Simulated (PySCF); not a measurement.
This PySCF input asks for the NMR shieldings of SMILES Br[SiH2][C@H](OC)OC(C)=O, C$_{4}$H$_{9}$BrO$_{3}$Si; the geometry comes from GFN2-xTB.

```python
import basis_set_exchange as bse
import numpy as np
from pyscf import gto, dft
from pyscf.prop import nmr

atoms = """
C    -2.001814    1.152865   -1.306148
O    -1.477378   -0.068594   -0.828401
C    -0.843509   -0.013377    0.397207
O     0.391811    0.722252    0.277441
C     1.499654    0.019038    0.369918
C     2.741055    0.811122    0.100120
O     1.504926   -1.157906    0.659873
Si   -0.705428   -1.855337    0.921130
Br   -0.203106   -3.188974   -0.751625
H    -2.723375    1.565408   -0.592155
H    -1.206599    1.883933   -1.477097
H    -2.499254    0.921223   -2.245116
H    -1.429322    0.565451    1.125314
H     3.462062    0.639572    0.895762
H     3.180017    0.453948   -0.830342
H     2.505628    1.867351    0.014877
H    -2.139990   -2.145447    1.074082
H    -0.064140   -2.166209    2.183503
"""
names = dict.fromkeys(["C", "O", "Si", "Br", "H"], "pcSseg-1")
basis = {el: gto.basis.parse(bse.get_basis(n, elements=[el], fmt="nwchem")) for el, n in names.items()}
mol = gto.M(atom=atoms, basis=basis, charge=0, verbose=0)
mf = dft.RKS(mol, xc="PBE0")
mf.grids.level = 2
mf.grids.alignment = dft.numint.BLKSIZE   # the property module wants whole blocks of grid points
mf.conv_tol = 1e-9
mf.kernel()

calc = nmr.RKS(mf)   # GIAO
C = mf.mo_coeff
Co = C[:, mf.mo_occ > 0]
resp = mf.gen_response(singlet=True, hermi=2)
def vind(x):   # induced exchange potential for any number of trial vectors
    d = np.einsum("pi,xij,qj->xpq", C, 2 * x.reshape(-1, C.shape[1], Co.shape[1]), Co, optimize=True)
    return np.einsum("xpq,pi,qj->xij", resp(d - d.transpose(0, 2, 1)), C, Co, optimize=True).ravel()
mo1, _ = nmr.rhf.solve_mo1(calc, with_cphf=vind)
sigma = calc.kernel(mo1)
for i, s in enumerate(sigma):   # ppm
    print("%2d %-2s %9.2f" % (i, mol.atom_pure_symbol(i), np.trace(s) / 3))
```

Q: What are the results?

A: 
```
 0 C     125.83
 1 O     265.06
 2 C      87.86
 3 O      86.05
 4 C       7.20
 5 C     164.71
 6 O     -84.95
 7 Si    389.65
 8 Br   2740.34
 9 H      28.41
10 H      27.67
11 H      27.71
12 H      27.18
13 H      29.43
14 H      29.31
15 H      29.72
16 H      26.67
17 H      26.39
```

These numbers come from an equivalent density-fitted implementation of the same equations, which agrees with the script to about 0.01 ppm for H and up to a few tenths of a ppm for heavy atoms, so last digits may differ.

Relativistic effects, spin–orbit coupling among them, are left out; they matter for Br and for the light atoms bonded to it.

Size and cost of the density-fitted run: 229 basis functions, 120 s wall time on 1 thread of an Intel Xeon, shared host; peak memory 1.1 GiB.
